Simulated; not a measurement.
Species: Db-. Configuration: [Rn] 5f14 6d4 7s2. All-electron calculation, scalar-relativistic Kohn-Sham, LDA (Slater exchange, Perdew-Wang correlation), spin-polarised, spherical densities, finite nucleus; open shells are filled with parallel spins first (spin-orbit coupling, left out, can overturn this in heavy ions); Fermi nuclear charge, rms radius 5.96 fm (estimated from 0.836 A^(1/3) + 0.57 fm); hard spherical wall at 2.5 bohr. Program: a radial shooting solver on a logarithmic mesh with Libxc functionals. Some entries of the table are withheld. Estimate them.

orbital  occ.  eigenvalue (eV)  <1/r> (bohr^-1)
1s up       1        -161454.1            159.5
1s down     1        -161454.0            159.5
2s up       1        -31819.09            37.70
2s down     1        -31818.90            37.70
2p up       3        -24939.81            28.72
2p down     3        -24939.64            28.72
3s up       1        -8321.550            13.65
3s down     1        -8321.463            13.65
3p up       3        -6466.047            11.19
3p down     3        -6465.957            11.19
3d up       5        -5176.861            10.19
3d down     5        -5176.726            10.19
4s up       1        -2240.327            5.987
4s down     1        -2240.166            5.987
4p up       3        -1637.952            5.035
4p down     3        -1637.794            5.035
4d up       5        -1147.063            4.528
4d down     5        -1146.882            4.528
4f up       7        -666.6130            4.184
4f down     7        -666.4408            4.185
5s up       1        -496.4487            2.806
5s down     1        -496.0844            2.806
5p up       3        -299.8153            2.345
5p down     3        -299.4722            2.345
5d up       5        -127.7091            1.974
5d down     5        -127.3302            1.975
6s up       1         -35.6793            1.178
6s down     1         -34.1662            1.187
6p up       3           9.9571           0.9448
6p down     3          12.1831           0.9514
5f up       7          27.6279            1.430
5f down     7          28.5210            1.442
6d up       4          53.5332           0.8177
6d down     0          56.1311           0.8196
7s up       1          76.0553              (1)
7s down     1          78.2118              (2)
6f up       0         105.2858           0.8913
6f down     0         107.6203           0.8822
7p up       0         115.6534           0.9322
7p down     0         117.5052           0.9296
7d up       0         167.7752           0.9785
7d down     0         169.5451           0.9789

Answer. 
(1) 7s up <1/r> (bohr^-1): 0.8830
(2) 7s down <1/r> (bohr^-1): 0.8781

Cost: the calculation behind this took 0.25 s on one thread (processor not recorded).
